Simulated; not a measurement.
The gadolinium ion Gd6+, 58 electrons, occupied as [Xe] 4f3 6s1 (not the ground configuration).

Calculated with a radial shooting solver on a logarithmic mesh with Libxc functionals: scalar-relativistic Kohn-Sham, PBEsol, spin-polarised, spherical densities, finite nucleus; open shells are filled with parallel spins first (spin-orbit coupling, left out, can overturn this in heavy ions); Fermi nuclear charge, rms radius 5.1569 fm.

Energy parts (eV):
| part | energy |
|---|---|
| total | -306291.27 |
| kinetic | 328871.65 |
| electron-nucleus | -740932.78 |
| Hartree | 112308.75 |
| exchange-correlation | -6538.89 |

Orbitals (lengths in bohr, moments of r in powers of bohr; r(90%) holds 90 % of the orbital's charge):
orbital  occ.  eigenvalue (eV)   <1/r>      <r^4>  r(90%)
1s up       1        -50184.31   71.62  1.142e-06  0.0396
1s down     1        -50184.28   71.62  1.142e-06  0.0396
2s up       1        -8382.438   16.61  0.0001819   0.144
2s down     1        -8382.369   16.61  0.0001819   0.144
2p up       3        -7473.264   15.51  0.0001359   0.134
2p down     3        -7473.209   15.51  0.0001359   0.134
3s up       1        -1952.169   6.093   0.007046   0.359
3s down     1        -1950.580   6.096   0.007030   0.358
3p up       3        -1670.486   5.728   0.007384   0.364
3p down     3        -1668.907   5.732   0.007365   0.364
3d up       5        -1297.810   5.435   0.005898   0.345
3d down     5        -1296.585   5.438   0.005875   0.345
4s up       1        -483.2717   2.601     0.1645   0.784
4s down     1        -479.9063   2.600     0.1647   0.784
4p up       3        -389.1497   2.402     0.2104   0.836
4p down     3        -385.8409   2.400     0.2110   0.836
4d up       5        -258.7603   2.144     0.3052   0.920
4d down     5        -255.5203   2.141     0.3077   0.922
5s up       1        -136.4851   1.117      3.690    1.70
5s down     1        -134.9560   1.110      3.738    1.71
4f up       3        -115.1771   1.748     0.6917    1.12
4f down     0        -112.0465   1.739     0.7208    1.14
5p up       3        -108.9466  0.9948      5.670    1.90
5p down     3        -107.6544  0.9897      5.704    1.90
6s up       1         -57.3065  0.5442      56.61    3.36
6s down     0         -55.5739  0.5455      56.46    3.36

The highest occupied level is 6s up at -57.307 eV. The configuration is held as typed, so some empty levels lie below it. The density falls to 0.001 e/bohr^3 at r = 3.53 bohr.

Time and hardware: the run behind this took 0.36 s on one thread (processor not recorded).
